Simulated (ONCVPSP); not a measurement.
## thorium (Th): ONCV pseudisation with PBE, scalar-relativistic reference atom.

- Element: Th
- Generator: ONCVPSP 4.0.1
- Type: optimised norm-conserving Vanderbilt (ONCV)
- Functional: PBE
- Relativity: scalar-relativistic
- Frozen core: [Xe] 4f14 5d10
- Valence charge: 12
- Reference configuration: 6s2 6p6 6d2 7s2
- Partial waves: 6s+7s: rc 2.00 bohr, ncon 3, nbas 8, qcut 4.8 1/bohr, 2 projectors; 6p: rc 2.85 bohr, ncon 4, nbas 8, qcut 6 1/bohr, 2 projectors, debl 0.9 Ha; 6d: rc 4.00 bohr, ncon 3, nbas 8, qcut 3.4 1/bohr, 2 projectors, debl 2.5 Ha; f scattering state at 0.47 Ha: rc 4.15 bohr, ncon 4, nbas 9, qcut 2.6 1/bohr, 2 projectors, debl 0.8 Ha
- Local potential: polynomial inside 1.30 bohr (lpopt 2, dvloc0 0 Ha)
- Core correction: none

In the f channel the program set the typed energies aside and used -0.140, 0.660 Ha.

All-electron outer shells of the reference configuration (PBE, scalar-relativistic, ld1.x):

```tsv
shell	level (eV)	outermost node (bohr)	outermost maximum (bohr)
6s	-45.89	0.81	1.42
6p	-23.33	0.93	1.67
7s	-4.41	1.82	3.53
6d	-3.08	1.13	2.43
```

(1) Estimate the cutoffs (Ha) at which the residual kinetic energy of the hardest occupied pseudo-wave falls to 1 and 0.1 mHa per electron.

(2) Does the potential have ghost states?

(3) Tests: 6s2 6p6 6d2 7s1; 6s2 6p6 6d2 7s0; 6s2 6p6 6d1 7s0; 6s2 6p6 6d2 7s1 7p1. Which has the largest error in its energy relative to the reference configuration, and how large is it?

Results:

(1) 9.8 Ha and 12 Ha. The cutoffs count occupied waves only; projector 2 of the f channel, the hardest unoccupied one, needs 25 Ha at the loose tolerance.

(2) No bound ghost flagged; GHOST(+) flagged for f at 24.1 eV, s at 30.4 eV, p at 84.8 eV, d at 252.7 eV.

(3) 6s2 6p6 6d2 7s0, with -21 meV (all-electron minus pseudo) on +19.07 eV.

Time and hardware: the ONCVPSP run behind this took 5.2 s of wall time on one thread (processor not recorded).
